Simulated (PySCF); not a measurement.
The vertical singlet excitations below were computed for one of the candidates. Level of theory: PySCF, TDDFT PBE0/def2-SVPD, vertical, gas phase, core orbitals frozen in the response. Geometries: PBE0-D3(BJ)/def2-SVP, one conformer each.

```tsv
state	E (eV)	f	main configurations (H = HOMO, L = LUMO)
S1	4.17	0.0002	H→L (77%), H-1→L (21%)
S2	5.32	0.0097	H-1→L (77%), H→L (21%)
S3	5.70	0.0030	H→L+1 (78%), H-1→L+1 (20%)
S4	6.27	0.154	H-1→L+1 (52%), H→L+2 (27%), H→L+1 (11%)
S5	6.35	0.069	H→L+2 (46%), H-1→L+2 (28%), H-1→L+1 (15%)
S6	6.62	0.042	H-1→L+2 (46%), H→L+2 (17%), H-2→L (12%)
S7	6.68	0.040	H-2→L (46%), H-2→L+1 (20%), H-1→L+2 (10%)
S8	6.80	0.0054	H-1→L+3 (57%), H→L+3 (31%)
S9	6.83	0.0079	H-2→L+1 (50%), H-2→L (21%)
S10	6.89	0.102	H→L+3 (37%), H-1→L+3 (19%)
```

Triplets computed (Tamm–Dancoff): 3.59, 3.94, 4.91, 5.28 eV.

Orbital energies (eV): HOMO-3 -8.56, HOMO-2 -8.34, HOMO-1 -6.88, HOMO -6.82, LUMO -0.64, LUMO+1 -0.02, LUMO+2 0.63.

Question: Which candidate is it? All have the formula C7H13NSi.
A. `C1/C(C(=C)C1)=C\C[SiH2]N`
B. `CCc1cc(C)n([SiH3])c1`
C. `C#C[C@@H]1C[Si@@H](N)C[C@@H]1C`
D. `C=C([SiH2]/N=C\C)C1CC1`

Answer: D. Its S1, at 4.17 eV, is the lowest among the candidates; the nearest of the others has S1 at 4.66 eV. S1 is HOMO→LUMO (77%), HOMO-1→LUMO (21%). Löwdin shares by element: HOMO nitrogen 42%, carbon 19% or more, silicon 7% (atoms not listed hold the other 32%); LUMO carbon 44% or more, nitrogen 31%, silicon 8% (atoms not listed hold the other 18%). At the same level the other candidates give, for their lowest levels:
- `C=C1CC/C1=C\C[SiH2]N`: 4.66 eV (f 0.422); 5.48 eV (f 0.037); 5.66 eV (f 0.009); 6.05 eV (f 0.011); 6.25 eV (f 0.005); T1 2.71 eV; HOMO -6.12, LUMO -1.04 eV
- `C#C[C@@H]1C[Si@@H](N)C[C@@H]1C`: 6.33 eV (f 0.019); 6.49 eV (f 0.000); 6.71 eV (f 0.005); 6.73 eV (f 0.003); 7.06 eV (f 0.011); T1 5.24 eV; HOMO -7.25, LUMO 0.38 eV
- `CCc1cc(C)n([SiH3])c1`: 5.07 eV (f 0.001); 5.51 eV (f 0.003); 5.82 eV (f 0.032); 5.85 eV (f 0.008); 5.97 eV (f 0.001); T1 4.00 eV; HOMO -5.83, LUMO 0.29 eV

The values belong to the conformer `[CH2:1]=[C:2]([SiH2:3]/[N:4]=[CH:5]\[CH3:6])[CH:7]1[CH2:8][CH2:9]1`: C1–C2–Si3–N4 11°, C2–Si3–N4–C5 144°, C1–C2–C7–C8 155°.

Timing: 4 timed runs behind this (TDDFT PBE0/def2-SVPD; inputs of 22 atoms) took 3.4 to 11 min of wall time each, on one thread of various Arm Neoverse and Intel Xeon processors. The hosts were shared with other jobs.
